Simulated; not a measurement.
The numbers below are computed, except where a source is named.
All-electron atom: Tb+ in [Xe] 4f9 6s1.

Code: a radial shooting solver on a logarithmic mesh with Libxc functionals. Model: scalar-relativistic Kohn-Sham, r2SCAN, spin-unpolarised, spherical densities, finite nucleus; meta-GGA in the generalised Kohn-Sham scheme; Fermi nuclear charge, rms radius 5.06 fm.

Energy parts (Ry):
| part | energy |
|---|---|
| total | -23417.9574 |
| kinetic | 25202.3112 |
| electron-nucleus | -57197.4654 |
| Hartree | 9089.5153 |
| exchange-correlation | -512.3184 |

Orbitals (lengths in bohr, moments of r in powers of bohr; <r^-3> diverges for s and p1/2; r(max) is where P^2 peaks; r(90%) holds 90 % of the orbital's charge):
| orbital | occ. | eigenvalue (Ry) | r(max) | <r^4> | r(90%) | <r^-3> |
|---|---|---|---|---|---|---|
| 1s | 2 | -3817.211 | 0.01364 | 1.065e-06 | 0.0389 | - |
| 2s | 2 | -634.7916 | 0.07746 | 0.0001683 | 0.142 | - |
| 2p | 6 | -563.8822 | 0.06280 | 0.0001264 | 0.132 | 12100 |
| 3s | 2 | -141.7644 | 0.2195 | 0.006436 | 0.350 | - |
| 3p | 6 | -119.7825 | 0.2156 | 0.006773 | 0.356 | 2566 |
| 3d | 10 | -91.13682 | 0.1766 | 0.005401 | 0.337 | 343.5 |
| 4s | 2 | -28.76031 | 0.5049 | 0.1594 | 0.778 | - |
| 4p | 6 | -21.48830 | 0.5270 | 0.2097 | 0.834 | 567.4 |
| 4d | 10 | -11.46631 | 0.5470 | 0.3349 | 0.938 | 63.70 |
| 5s | 2 | -4.06867 | 1.185 | 5.929 | 1.92 | - |
| 5p | 6 | -2.36380 | 1.349 | 12.19 | 2.30 | 71.96 |
| 4f | 9 | -0.67550 | 0.5560 | 4.434 | 1.58 | 8.232 |
| 6s | 1 | -0.63257 | 3.397 | 413.7 | 5.59 | - |
| 5d | 0 | -0.49277 | 1.979 | 168.4 | 4.48 | 2.821 |
| 6p | 0 | -0.37961 | 4.144 | 839.5 | 6.63 | 6.292 |

The highest occupied level is 6s at -8.607 eV. For comparison, the ionisation energy in NIST's Atomic Spectra Database is 11.51 eV (semi-empirical). In exact Kohn-Sham theory the highest level is minus the ionisation energy, but local and semilocal functionals leave it too shallow, through self-interaction and a potential that decays too fast; potentials with the right tail come closer. The density falls to 0.001 e/bohr^3 at r = 4.50 bohr. The electron density at the nucleus is 7.2e+05 e/bohr^3 (large components only). Summed over all electrons, <r^2> = 55.97 bohr^2, which gives a Langevin (diamagnetic) susceptibility term of -44.3 x 10^-6 cm^3/mol.

Beside tabulated values, note that spin-unpolarised runs miss the spin-polarisation part of the exchange energy of open shells.

The calculation behind this took 0.2 s on one thread (processor not recorded).
